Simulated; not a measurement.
Question: Coulomb parameter of the 3d shell of neutral titanium in the model configuration [Ar] 3d1 4s2 4p1, as a second difference U = [E(n + 0.5) + E(n - 0.5) - 2 E(n)] / (0.5)^2 with all orbitals relaxed. "Bare": the charge of the atom changes with n. "Screened": the 4p shell takes up the change at fixed total charge, which measures U(3d,3d) + U(4p,4p) - 2 U(3d,4p). All-electron calculation, Dirac Kohn-Sham, LDA (Slater exchange, Perdew-Wang correlation), spin-unpolarised, spherical densities, finite nucleus; open shells are shared between the two j in proportion to 2j + 1; Fermi nuclear charge, rms radius 3.5921 fm. Program: a radial shooting solver on a logarithmic mesh with Libxc functionals. Estimate both.

Answer: U(bare) = 11.291 eV, U(screened by 4p) = 4.578 eV, against the Slater integral F0(3d,3d) = 18.308 eV with frozen orbitals. The step up makes a negative ion, whose loosely bound charge lowers the bare value.

Cost: 5 timed runs behind this took 0.08 to 0.1 s of wall time each (median 0.09 s), on one thread (processor not recorded).
